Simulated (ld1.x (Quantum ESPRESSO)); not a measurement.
europium (Eu) TM: all-electron and pseudo phase curves

Eu, norm-conserving Troullier–Martins (Kleinman–Bylander form), made with ld1.x (Quantum ESPRESSO) 7.5 (LDA (PZ), scalar-relativistic). Core [Kr] 4d10, reference 4f7 5s2 5p6 5d0 6s0 6p0 (charge +2). Waves: 5s (bound): rc 2.30 bohr; 5p (bound): rc 1.85 bohr; 5d (bound, empty): rc 2.15 bohr; 4f (bound): rc 1.00 bohr. Local part: all-electron potential smoothed inside 0.75 bohr (lloc = -1). Core correction: none.

The phase is arctan(r·u′/u) with u = r·R(r), unwrapped; energies in Ry, scanned from -6 to 5 Ry. A pole is an energy at which the radial function vanishes at the test radius. The pseudo phase is shifted by a multiple of π to meet the all-electron one at the reference energy, and phase errors are pseudo minus all-electron; the curves can meet again beyond the range given. Levels narrower than the energy grid can be missing from the lists of poles. n/a: not evaluated, since a narrow level or a reset projector energy made the automatic matching unsafe.

```json
{"channel": "s", "radius (bohr)": "2.49", "reference energy (Ry)": "-4.30", "poles, all-electron": "-4.06, 4.20", "poles, pseudo": "-4.06, -1.14", "unbroken range about the reference energy with phases within 0.05 rad": "below -2.4", "phase error 1 Ry above the reference energy (rad)": "-0.009"}
{"channel": "p", "radius (bohr)": "2.49", "reference energy (Ry)": "-2.75", "poles, all-electron": "-2.23", "poles, pseudo": "-2.23", "unbroken range about the reference energy with phases within 0.05 rad": "below 0.6", "phase error 1 Ry above the reference energy (rad)": "-0.001"}
{"channel": "d", "radius (bohr)": "2.49", "reference energy (Ry)": "-1.01", "poles, all-electron": "0.50", "poles, pseudo": "0.51", "unbroken range about the reference energy with phases within 0.05 rad": "n/a", "phase error 1 Ry above the reference energy (rad)": "n/a"}
{"channel": "f", "radius (bohr)": "2.49", "reference energy (Ry)": "-1.21", "poles, all-electron": "-1.12, 4.00", "poles, pseudo": "-1.12, 4.04", "unbroken range about the reference energy with phases within 0.05 rad": "the whole range", "phase error 1 Ry above the reference energy (rad)": "+0.001"}
```

Note: ghost states, extra bound levels that the all-electron valence spectrum of the same l lacks: s at -591.2 eV, p at -323.2 eV, d at -51.8 eV, s at -20.7 eV. A true bound ghost makes a file unfit for plane-wave use.

Phases in the s channel:

| E (Ry) | all-electron | pseudo |
| --- | --- | --- |
| -6.00 | 1.333 | 1.331 |
| -5.48 | 1.290 | 1.288 |
| -4.96 | 1.175 | 1.171 |
| -4.44 | -0.646 | -0.653 |
| -3.92 | -1.631 | -1.633 |
| -3.40 | -1.733 | -1.741 |
| -2.88 | -1.790 | -1.809 |
| -2.36 | -1.845 | -1.898 |
| -1.84 | -1.914 | -2.155 |
| -1.32 | -2.018 | -4.483 |
| -0.80 | -2.208 | -4.887 |
| -0.28 | -2.640 | -5.052 |
| 0.24 | -3.494 | -5.275 |
| 0.76 | -4.111 | -5.777 |
| 1.28 | -4.372 | -6.739 |
| 1.80 | -4.500 | -7.311 |
| 2.32 | -4.576 | -7.538 |
| 2.84 | -4.628 | -7.651 |
| 3.36 | -4.665 | -7.718 |
| 3.88 | -4.696 | -7.765 |
| 4.40 | -4.722 | -7.800 |
| 4.92 | -4.746 | -7.827 |

The calculation behind this took 3.3 s (wall time) on one thread (processor not recorded).
